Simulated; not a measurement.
Reactions of C2H2F4, SMILES `FCC(F)(F)F`.

Program: an electronic-structure code. Geometries: PBE0-D4/def2-TZVP. ΔE: electronic, gas phase. CCSD(T)/CBS adds triple-zeta CCSD(T) − MP2 to the extrapolated MP2 energy (def2 sets, frozen cores). This one scheme is used for every species. Elements past krypton have def2 core potentials. For Br, Se, Sn outer-core shells are correlated without core-valence functions, which leaves a few kJ/mol of doubt a bond. Scalar relativity is left out up to krypton. One conformer a species, not always the lowest.

```tsv
reaction	CCSD/CBS(def2) (kJ/mol)
`FCC(F)(F)F` + `[Br][SnH3]` → `F[CH2][SnH2][Br]` + `FC(F)F`	8
`FCC(F)(F)F` + `FC(F)F` → `FCC(F)(F)C(F)(F)F` + H–F	15
`FCC(F)(F)F` + `C[SeH]` → `C[Se]C(F)(F)F` + `CF`	30
`FCC(F)(F)F` + H₂ → `CC(F)(F)F` + H–F	-136
`FCC(F)(F)F` + H₂ → `FC(F)F` + `CF`	-48
`FCC(F)(F)F` + `C[O][SnH]([CH3])[OH]` → `C[O][SnH]([CH3])[O]CC(F)(F)F` + H–F	-24
`FCC(F)(F)F` + `[SH][SnH3]` → `FC[S][SnH3]` + `FC(F)F`	21
```

(1) Give the CCSD(T)/CBS values in the same order. (Best estimate.)

Largest T1 diagnostic: 0.013, for `C[O][SnH]([CH3])[OH]`.

Results:

(1) The program gave: 6, 13, 27, -134, -44, -27, 18 kJ/mol.

Wall-clock times of runs on species here: PBE0-D4/def2-TZVP vibrational analysis (12 runs), 0.15 s to 2.4 min each. They ran on 2 to 4 threads of AMD EPYC 7R13 or Arm Neoverse V2 (where recorded), plus one NVIDIA H100 GPU for one of the runs. Some shared hosts and GPUs; development build.
